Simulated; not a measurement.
Species: Mc I. Configuration: [Rn] 5f14 6d9 7s1 7p5 (a chosen configuration; the ground configuration is not known). All-electron calculation, scalar-relativistic Kohn-Sham, SCAN, spin-polarised, spherical densities, finite nucleus; open shells are filled with parallel spins first (spin-orbit coupling, left out, can overturn this in heavy ions); meta-GGA in the generalised Kohn-Sham scheme; Fermi nuclear charge, rms radius 6.1 fm (estimated from 0.836 A^(1/3) + 0.57 fm). Program: a radial shooting solver on a logarithmic mesh with Libxc functionals.

X-ray form factor f0, the Fourier transform of the density (f0(0) = 115):

| sin(theta)/lambda (1/angstrom) | f0 (electrons) |
|---|---|
| 0.05 | 113.249 |
| 0.1 | 108.865 |
| 0.15 | 103.445 |
| 0.2 | 97.987 |
| 0.25 | 92.795 |
| 0.3 | 87.889 |
| 0.4 | 78.898 |
| 0.5 | 71.062 |
| 0.6 | 64.388 |
| 0.8 | 53.894 |
| 1 | 46.091 |
| 1.25 | 38.916 |
| 1.5 | 33.665 |
| 2 | 25.931 |

The calculation behind this took 0.39 s on one thread (processor not recorded).
